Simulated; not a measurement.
Am46+, configuration [Kr] 4d10 4f3. Calculated with a radial shooting solver on a logarithmic mesh with Libxc functionals: Dirac Kohn-Sham, exchange-only PBE, spin-unpolarised, spherical densities, finite nucleus; open shells fill j = l - 1/2 first; Fermi nuclear charge, rms radius 5.9048 fm.

Normalised radial functions P(r) = r R(r) (large component), r in bohr:

r,4d5/2
0.001983,0.0003
0.002236,0.0004
0.002521,0.0006
0.002842,0.0008
0.003205,0.0012
0.003613,0.0017
0.004074,0.0023
0.004593,0.0032
0.005179,0.0045
0.005839,0.0063
0.006584,0.0087
0.007423,0.0121
0.00837,0.0166
0.009437,0.0228
0.01064,0.0312
0.012,0.0425
0.01353,0.0575
0.01525,0.0775
0.0172,0.1036
0.01939,0.1375
0.02186,0.1809
0.02445,0.2318
0.02757,0.2991
0.03108,0.3812
0.03505,0.4792
0.03951,0.5930
0.04455,0.7206
0.05023,0.8576
0.05664,0.9963
0.06386,1.1250
0.072,1.2278
0.08118,1.2851
0.09153,1.2753
0.1032,1.1769
0.1164,0.9735
0.1312,0.6581
0.1479,0.2386
0.1668,-0.2586
0.188,-0.7884
0.212,-1.2912
0.239,-1.7022
0.2695,-1.9643
0.3039,-2.0425
0.3426,-1.9351
0.3863,-1.6753
0.4356,-1.3227
0.4911,-0.9475
0.5537,-0.6112
0.6243,-0.3513
0.7039,-0.1775
0.7936,-0.0776
0.8948,-0.0289
1.009,-0.0090

4d5/2: eigenvalue -2608.5 eV, 1 radial node at r = 0.157 bohr, <r> = 0.313 bohr, 90 % of the charge inside 0.457 bohr.

Time and hardware: the calculation behind this needed 0.11 s of wall time on one thread (processor not recorded).
